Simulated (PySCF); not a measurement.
**How methods differ on the ionisation energy of Ds(96+)**

Ds(96+) [Ne] 3s2 3p2 (3P) → Ds(97+) [Ne] 3s2 3p1 (2P), as a difference of total energies. Calculation: PySCF 2.14, in an even-tempered Gaussian basis (16 s from 41 bohr⁻², ratio 2.5; 13 p from 54 bohr⁻², ratio 2.5; 4 d from 200 bohr⁻², ratio 2.7; 4 f from 300 bohr⁻², ratio 2.7); scalar relativity by spin-free X2C-1e. Correlated levels: outer shells: 1s2 frozen; virtual orbitals above 40 to 60 times the deepest correlated orbital energy dropped. The calculations carry no spin-orbit coupling.

```tsv
method	ionisation energy (eV)
UHF	16429.6
MP2 (outer shells)	16430.6
SCS-MP2 (outer shells)	16430.4
CCSD (outer shells)	16430.6
CCSD(T) (outer shells)	16430.6
```

Spin-orbit coupling is strong in these open shells (close to jj coupling). The scalar numbers leave it out and a first-order estimate fails, so it can dominate the gap to the real levels.

Breit and QED terms and the two-electron picture change are absent.

For comparison: 18400 ± 400 eV (theoretical estimate listed by NIST; NIST Atomic Spectra Database, ionization energies).
